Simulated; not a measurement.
All-electron atom: Fr4+ in [Hg] 6p3. Calculated with a radial shooting solver on a logarithmic mesh with Libxc functionals: scalar-relativistic Kohn-Sham, HCTH/407, spin-polarised, spherical densities, finite nucleus; open shells are filled with parallel spins first (spin-orbit coupling, left out, can overturn this in heavy ions); Fermi nuclear charge, rms radius 5.6951 fm.

Normalised radial functions P(r) = r R(r), r in bohr:

```
   r/bohr * 6p down (the largest magnitude, 0.7, reaches the edge; | marks zero)
 0.002942                             *
 0.004605                             |*
  0.00715                             |*
  0.01119                             | *
  0.01752                             |   *
   0.0272                             |    *
  0.04257                             |    *
  0.06663                            *|
   0.1035                      *      |
   0.1619                          *  |
   0.2534                             |         *
   0.3935                             |   *
   0.6159             *               |
    0.964                           * |
    1.497                             |                          *
    2.343                             |                          *
    3.667                             |        *
    5.694                             *
```

6p down (empty): eigenvalue -46.390 eV, 4 radial nodes at r = 0.0640, 0.183, 0.426, 0.997 bohr, <r> = 2.08 bohr, 90 % of the charge inside 3.00 bohr.

Timing: the run behind this needed 0.44 s on one thread (processor not recorded).
